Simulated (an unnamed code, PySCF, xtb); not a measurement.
Stretching the Si2–H4 bond in Cl2H2Si (SMILES Cl[SiH2]Cl) (multiplicity 1 held, fragments rigid). Energies count from the point at 1.470 Å.
Geometry at that point (charge 0, multiplicity 1):
```xyz
5

Cl    -1.676     0.434    -0.004
Si    -0.011    -0.766     0.024
Cl     1.688     0.383    -0.022
H     -0.017    -1.541     1.273
H     -0.031    -1.617    -1.175
```

R- and RO- levels are restricted; in cc, def2 and unpolarised 6-31G sets they are followed outwards from rest. Unrestricted levels (U-) break spin symmetry where that is lower. Active spaces are followed from a long bond inwards. Curves can end on different states.

Correlated levels freeze the cores. Rows in 6-31G* carry no dispersion term and start afresh at each structure (6-31G* with six Cartesian d functions). MP2/6-31G* freezes PySCF's default core.

The values were computed with the unnamed code (Gaussian basis) for Hartree–Fock, density functionals and correlated methods; PySCF for 6-31G* rows; xtb for the GFN methods.  The GFN methods have no spin term and hold the electronic entropy of 300 K.

```tsv
level	energy at R = 4.704 Å (kcal/mol)
GFN2-xTB	106.92
R-r2SCAN/cc-pV(T+d)Z	126.89
U-r2SCAN/cc-pV(T+d)Z	90.82
U-B3LYP/6-31G*	93.07
R-wB97X-V/cc-pV(T+d)Z	159.88
R-MP2/6-31G*	114.60
R-SCS-MP2/cc-pV(T+d)Z	?
R-CCSD(T)/cc-pV(T+d)Z	84.84
FIC-MRCISD+Q on CASSCF(2,2)/cc-pV(T+d)Z	?
```

Restricted coupled cluster ends too high or turns over as a bond breaks, so the R-CCSD(T) value this far out reflects a failure of the method and is not the bond's true energy.

Question: Some entries are withheld; supply them.

Answer: 
- R-SCS-MP2/cc-pV(T+d)Z, energy at R = 4.704 Å (kcal/mol): 117.23
- FIC-MRCISD+Q on CASSCF(2,2)/cc-pV(T+d)Z, energy at R = 4.704 Å (kcal/mol): 95.62

Doubts at one or more of the structures used: a restricted determinant that unrestricted orbitals would lower (R-r2SCAN/cc-pV(T+d)Z, R-wB97X-V/cc-pV(T+d)Z, R-MP2/6-31G*, R-SCS-MP2/cc-pV(T+d)Z, R-CCSD(T)/cc-pV(T+d)Z); a spin-contaminated determinant (U-r2SCAN/cc-pV(T+d)Z, U-B3LYP/6-31G*); other coupled-cluster roots lie near (R-CCSD(T)/cc-pV(T+d)Z); T1 above 0.05 (R-CCSD(T)/cc-pV(T+d)Z).

The unnamed code is a program for electronic structure.
